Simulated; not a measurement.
Computed with an electronic-structure code on PBE0-D4/def2-TZVP structures; ΔE is electronic, products minus reactants. CCSD(T)/CBS is the MP2 limit (def2-TZVPP, def2-QZVPP) plus CCSD(T) − MP2 in def2-TZVPP, frozen cores. This one scheme is used for every species. Functionals use def2-TZVPP. B3LYP here is the variant with VWN-RPA as its local correlation; programs differ in this. Elements past krypton have def2 core potentials. For Sn outer-core shells are correlated without core-valence functions, which leaves a few kJ/mol of doubt a bond. Each species was taken in one conformer, which may not be the lowest.

`[SiH3][NH][SnH3]` + `N=C=O` → `O=C=[N][SnH3]` + `N[SiH3]`  (ligand exchange at the Sn–N bond)

(1) Is it downhill or uphill in electronic energy at CCSD(T)/CBS, and by how much? (Best estimate.)

(2) What do these levels give: B3LYP-D4, r2SCAN0-D4, PBE, r2SCANh, CAM-B3LYP, HF/def2-SVP? (Estimate.)

Largest T1 diagnostic among the species: 0.018.

## Answers

(1) Computed: Downhill: ΔE = -10.0 kcal/mol.

(2) The program gave: B3LYP-D4 -10.3, r2SCAN0-D4 -10.8, PBE -9.8, r2SCANh -10.5, CAM-B3LYP -11.5, HF/def2-SVP -13.9 kcal/mol.

Leaving LDA and LC-ωPBE aside and taking each functional with its dispersion term where it has one, the values, not all of them listed here, spread over 2.1 kcal/mol, from BHLYP-D4 to PBE-D4. LDA lies +1.3 kcal/mol from PBE without D4. The D4 term adds +1.1 kcal/mol with B3LYP and +0.6 kcal/mol with PBE0; it sums over pairs of atoms, weighted by their polarisabilities, and B3LYP, whose exchange is more repulsive, gets the larger term. In def2-TZVPP, CCSD(T) changes the Hartree–Fock value by +3.9 kcal/mol (the triples alone add +0.6 kcal/mol) and MP2 changes it by +3.7 kcal/mol.

Wall-clock times of runs on species here (4 to 10 atoms): PBE-D4/def2-TZVPP single point (4 runs), 0.65 to 3.9 s each; LC-wPBE/def2-TZVPP single point (3 runs), 0.7 to 4.2 s each; PBE0-D4/def2-TZVP relaxation (4 runs), 4 s to 1.9 min each; CCSD(T)/def2-QZVPP single point (2 runs), 28 to 49 s each. They ran on 2 to 4 threads of Arm Neoverse V1 or Arm Neoverse V2 (where recorded). Some hosts were shared with other jobs. The program was a development build.
